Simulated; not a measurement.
Stepwise reaction of `[CH3][GeH2][SH]` with hydrogen chloride, as a gas-phase model of exchange steps in deposition or etching. ΔE in kJ/mol; ΔG adds harmonic PBE0-D4 terms to CCSD(T)/CBS, at 1 bar.

Gas-phase electronic energies from the program, PBE0-D4/def2-TZVP geometries. CBS: MP2 limit from def2 TZ/QZ plus the TZ coupled-cluster correction, frozen cores. This one scheme is used for every species. Functionals use def2-TZVPP. B3LYP here is the variant with VWN-RPA as its local correlation; programs differ in this. For Ge outer-core shells are correlated without core-valence functions, which leaves a few kJ/mol of doubt a bond. Scalar relativity is left out up to krypton. Each species was taken in one conformer, which may not be the lowest.

```csv
step,reaction,PBE-D4,B3LYP-D4,ωB97M-V,CCSD(T)/CBS,ΔG(500 K)
1,`[CH3][GeH2][SH]` + HCl → `[CH3][GeH]([SH])[Cl]` + H₂,-68.3,-68.4,-66.8,-65.3,-57.4
```

(1) Give the row of step 2, `[CH3][GeH]([SH])[Cl]` + HCl → `[CH3][Ge]([SH])([Cl])[Cl]` + H₂. (An estimate is asked.)

(2) By hand: ΔE of the 2 steps together at CCSD(T)/CBS.

Answers

(1) The program gave:
```json
{"step": "2", "reaction": "`[CH3][GeH]([SH])[Cl]` + HCl → `[CH3][Ge]([SH])([Cl])[Cl]` + H₂", "PBE-D4": "-60.9", "B3LYP-D4": "-61.3", "ωB97M-V": "-59.1", "CCSD(T)/CBS": "-57.5", "ΔG(500 K)": "-52.3"}
```

(2) (-65.3) + (-57.5) = -122.8 kJ/mol, or -61.4 kJ/mol a step.

In ΔE each step is higher than the one before. All are downhill at CCSD(T)/CBS. ΔG lies between -57.4 and -52.3 kJ/mol a step. PBE-D4 differs from CCSD(T)/CBS by -3.4 to -3.0 kJ/mol a step. Isolated molecules leave out the surface, adducts and barriers. Largest T1 diagnostic: 0.010.

Wall-clock times of runs on species here (2 to 9 atoms): PBE-D4/def2-TZVPP single point (5 runs), 0.1 to 3.4 s each on 2 to 4 threads; PBE0-D4/def2-TZVP vibrational analysis (5 runs), 0.15 s to 1.7 min each on 2 to 4 threads, plus one NVIDIA H100 GPU for one of the runs. They ran on AMD EPYC 7R13 or Intel Xeon 6975P-C (where recorded). Some hosts and some GPUs were shared with other jobs. The program was a development build.
